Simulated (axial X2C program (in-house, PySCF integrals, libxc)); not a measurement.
# Spin–orbit effects down a group: molecules with Fr, CCSD

All values come from calculations with an in-house all-electron X2C program for linear molecules (integrals from PySCF), spin-free (one-electron X2C) or two-component (2c: spin–orbit coupling with atomic mean-field Coulomb and Gaunt terms, which also bring small scalar terms), in Dyall basis sets with cores contracted in-house; open shells are unrestricted.

Basis sets: Fr dyall-cv3z, H dyall-v3z, Li dyall-cv3z, Na dyall-cv3z. Frozen shells (counts by l): FrH Fr 5s4p3d1f, H none, 10 electrons correlated; LiFr Fr 5s4p3d1f, Li 1s, 10 electrons correlated; NaFr Fr 5s4p3d1f, Na 1s, 18 electrons correlated. Coupled cluster in natural virtuals with an MP2 remainder. Where the outer core of a metal is frozen, bonds come out longer and ionisation energies lower. Frozen cores can differ along the series, which adds to the trend.

```
molecule  spin-free state  Re (Å)  ωe (cm⁻¹)  De (eV)  2c state  Re 2c (Å)  ωe 2c (cm⁻¹)  De 2c (eV)
     FrH   M_S = 0, Λ = 0   2.558      885.3     1.63     Ω = 0      2.547         892.3        1.65
    LiFr   M_S = 0, Λ = 0   3.732      182.6     0.63     Ω = 0      3.721         183.7        0.63
    NaFr   M_S = 0, Λ = 0   3.889       97.1     0.51     Ω = 0      3.876          97.1        0.52
```

Question: Work out the shifts from the spin-free to the two-component result.

Answer: 

```
molecule  2c state  ΔRe (Å)  Δωe (cm⁻¹)  ΔDe (eV)
     FrH     Ω = 0   -0.011         7.0      0.02
    LiFr     Ω = 0   -0.011       noise      0.00
    NaFr     Ω = 0   -0.013         0.0      0.01
```

Shifts of one unit in the last digit are rounding. Where the truncated virtual spaces of the two runs make Δωe unreliable it is marked noise.

Each entry is the lowest single determinant of a limited PBE0 search at one distance. De goes to single-determinant-based atoms at the same level (for ions the charge split of lowest energy) and is withheld (n/a) where an atom does not fit its ground term or J level. Main or longest-lived isotopes.

Time and hardware: 6 timed runs behind this (inputs of 2 atoms) took 17 s to 3.1 min of wall time each (median 22 s), on 1 to 2 threads of Arm Neoverse V1 or Arm Neoverse V2. The hosts were shared with other jobs.
